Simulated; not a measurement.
**Abstraction of H: HNCO + CHBrF → NCO + CH2BrF**

Species: HNCO (isocyanic acid) `N=C=O`, singlet; CHBrF `F[CH]Br`, doublet; NCO (nco radical) `[N]=C=O`, doublet; CH2BrF (bromofluoromethane) `FCBr`, singlet. A radical takes H: the energy is the difference in strength between the N–H bond broken and the C–H bond made.

Shapes, held fixed at every level: PBE0-D4/def2-TZVP. Programs: an electronic-structure code. The zero-point and thermal change to 298 K, harmonic and unscaled (PBE0-D4/def2-TZVP), is +4.7 kJ/mol.

(1) Estimate ΔH(298 K) of this reaction.

## Answers

(1) The highest level, CCSD(T)/def2-TZVPP, gives ΔH(298 K) = +42.2 kJ/mol; the levels span +27.3 to +61.6. The column of differences is taken from that level and isn't an error. No measured value is set beside it here. Spin contamination: NCO (⟨S²⟩ up to 0.84). Open shells run unrestricted. Relativity is left out for Br. Outer-core shells of Br are correlated in most correlated rows, in sets that cover them unevenly. Core time is wall time times threads, on shared x86 and Arm servers, and rough.

```
               level                    kind  ΔH(298 K) (kJ/mol)  less CCSD(T)/def2-TZVPP core time (sum over the molecules)
         HF/def2-SVP            Hartree–Fock               +27.3                    -14.9                                  –
   PBE-D4/def2-TZVPP                     GGA               +61.6                    +19.4                               30 s
r2SCAN-D4/def2-TZVPP                meta-GGA               +60.4                    +18.2                               52 s
  PBE0-D4/def2-TZVPP           global hybrid               +58.2                    +16.0                               14 s
  wB97X-V/def2-TZVPP  range-separated hybrid               +46.8                     +4.6                               43 s
    CCSD(T)/def2-SVP   coupled cluster or CI               +42.2                      0.0                               12 s
  CCSD(T)/def2-TZVPP   coupled cluster or CI               +42.2                      0.0                               97 s
```

Wall-clock times with 3 to 5 atoms in the input: CCSD(T)/def2-SVP single point (4 runs), 0.55 to 3.8 s each; PBE-D4/def2-TZVPP single point (4 runs), 0.8 to 12 s each; PBE0-D4/def2-TZVPP single point (4 runs), 0.85 to 3.2 s each; r2SCAN-D4/def2-TZVPP single point (4 runs), 1.4 to 20 s each; CCSD(T)/def2-TZVPP single point (4 runs), 3.2 to 37 s each; wB97X-V/def2-TZVPP single point (4 runs), 2.3 to 10 s each; PBE0-D4/def2-TZVP vibrational analysis (4 runs), 13 to 41 s each. They ran on 2 threads (processor not recorded). The times give a sense of scale, and aren't a controlled comparison. The program was a development build.
